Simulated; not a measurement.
Several starts with the same atoms were relaxed. OH3. Multiplicity 2 throughout.

Level of theory: PBE0-D3(BJ)/def2-TZVP, unrestricted.

|  | start | first stationary point | final structure | point group | ΔE (kcal/mol) |
|---|---|---|---|---|---|
| A | pyramidal, angles summing to 284° | minimum | same bonds, pyramidal, angles summing to 329° | C3v | 0.0 |
| B | trigonal planar | minimum | same bonds, pyramidal, angles summing to 329° | C3v | 0.0 |
| C | T-shaped | minimum | same bonds, pyramidal, angles summing to 329° | C3v | 0.0 |

ΔE is the electronic energy of the final structure above the lowest one found. Bonds are judged by distance (1.2 times the sum of covalent radii, 1.32 for bridging hydrogen, 1.5 where pieces are held stiffly; atoms across a flat four-ring of two O, N, S or halogen bridges, and doubly bridged s-block atoms, are not joined). These are local relaxations, not a global search.
B, C: The run left the plane of its flat start without a push: numerical noise or an electronic solution of lower symmetry broke it.
